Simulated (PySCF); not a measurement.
One ligand Y is varied and pulled off as a radical: Zn(Cl)1–Y. Isolated molecules, 0 K electronic values unless said otherwise. One relaxed conformer stands for each flexible species; it need not be the lowest. Multiplicities are imposed; where one is given, others were not computed. All members: neutral, multiplicity 1. Level: B3LYP-D3(BJ)/def2-TZVP // r2SCAN-D4/def2-SVP (PySCF), beside PBE-D3(BJ)/def2-TZVP // r2SCAN-D4/def2-SVP (PySCF) at the same geometries. B3LYP has the VWN-RPA correlation part, as in Gaussian. 

```csv
species,"HOMO–LUMO gap, PBE (eV)","HOMO–LUMO gap, B3LYP-D3(BJ) (eV)"
[Zn(Cl)(N(CH3)2)],3.16,4.78
[Zn(Cl)(OCH3)],4.01,5.87
[Zn(Cl)(NH2)],4.26,5.91
[Zn(Cl)(OH)],4.75,6.64
[Zn(Cl)(Br)],4.85,withheld
[Zn(Cl)(F)],5.22,6.97
[Zn(Cl)(CH3)],5.98,7.59
```

Problem. Fit y = a + b·x, y being the HOMO–LUMO gap at the first level, to the 6 complete rows by least squares, with x = the PBE value in eV. Give a, b and the rms residual, and predict the withheld value.

Solution. Means of the 6 rows: x̄ = 4.5633, ȳ = 6.2933 eV. Σ(x − x̄)² = 4.8405 and Σ(x − x̄)(y − ȳ) = 4.8202, so b = 0.996 and a = ȳ − b·x̄ = 1.748 eV. The rms residual is 0.112 eV. At x = 4.85 the line gives 6.58 eV. The run for [Zn(Cl)(Br)] gave 6.44 eV, so the line is off by 0.14 eV, within twice the rms residual.

Codes: PySCF.
